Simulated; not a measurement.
A nudged elastic band was laid between two geometries of Cl3FHOTa + H2 (9 atoms, charge 0, multiplicity 1).

Level of theory: RKS PBE0-D4/def2-SVP.

```
movable images  : 5
climbing image  : yes
spring          : 5.0 eV/Å²
optimiser       : quadratic models (default)
start path      : through a guess of the saddle point
force threshold : 0.05 eV/Å
iteration limit : 60
end points      : relaxed
```

Initial state:

```xyz
9
Properties=species:S:1:pos:R:3
Ta -0.125 0.321 -0.046
O 1.745 0.297 -0.173
H 2.340 0.099 0.563
F 0.114 -0.083 1.789
Cl -0.270 0.773 -2.321
Cl -1.159 2.284 0.533
Cl -1.355 -1.610 -0.255
H 1.503 -3.015 -0.703
H 2.148 -2.643 -0.860
```

Final state:

```xyz
9
Properties=species:S:1:pos:R:3
Ta -0.238 -0.494 -0.201
O 2.027 -0.167 -0.192
H 2.350 0.598 0.308
F 0.099 -1.239 1.499
Cl -0.233 -0.042 -2.478
Cl 0.084 1.727 0.514
Cl -2.426 -1.140 -0.146
H 0.663 -1.900 -0.725
H 2.616 -0.919 -0.054
```

Task: What changes between the two ends?

Result: Bonds broken: H8–H9. Bonds formed: Ta1–H8, O2–H9. Cl3FHOTa + H2 becomes Cl3FH3OTa.

Task: What energy profile does the band end with?

Result: The forces met the threshold. The highest image is number 4 of 0 to 6, 116.8 kJ/mol above the first end and 81.4 kJ/mol above the last; the last end lies 35.4 kJ/mol above the first. A vibrational analysis at the climbing image gives one clearly imaginary mode, 1229i cm⁻¹: a first-order saddle point. The orbitals stay closed-shell, which can raise the energy where a bond breaks towards radicals; this wasn't checked here.

```csv
image,path coordinate (Å),energy (kJ/mol),H8–H9 (Å),Ta1–H8 (Å),O2–H9 (Å)
0,0.00,0.0,0.76,3.77,3.05
1,0.76,3.0,0.76,3.28,2.79
2,1.51,6.2,0.76,2.84,2.68
3,2.27,20.9,0.77,2.31,2.04
4,3.02,116.8,1.05,1.94,1.23
5,4.01,49.7,1.86,1.77,0.97
6,5.00,35.4,2.29,1.75,0.96
```

Task: What is the geometry of the highest image?

Result: 
```xyz
9
Properties=species:S:1:pos:R:3:forces:R:3
Ta -0.050 -0.254 -0.170 -0.01 -0.01 0.00
O 2.043 0.026 -0.268 0.00 -0.04 0.01
H 2.454 0.045 0.610 0.01 0.02 -0.01
F 0.425 -0.706 1.602 0.00 0.01 0.01
Cl 0.026 0.015 -2.461 0.00 -0.01 0.00
Cl -0.745 1.879 0.367 0.00 0.00 0.01
Cl -1.918 -1.572 -0.135 0.00 0.00 0.00
H 0.970 -1.863 -0.552 -0.01 -0.01 -0.02
H 1.736 -1.147 -0.468 0.01 0.04 0.00
```

Task: What are the harmonic wavenumbers there?

Result: 1229i, 66, 101, 125, 139, 159, 174, 261, 382, 393, 406, 483, 559, 660, 722, 732, 1148, 1417, 1736, 1878, 3827 cm⁻¹.

The band took 22 iterations and of the order of 20 core-minutes.

The run took 5.3 min on 4 threads of Arm Neoverse V1 (shared host), peak memory 0.34 GiB.
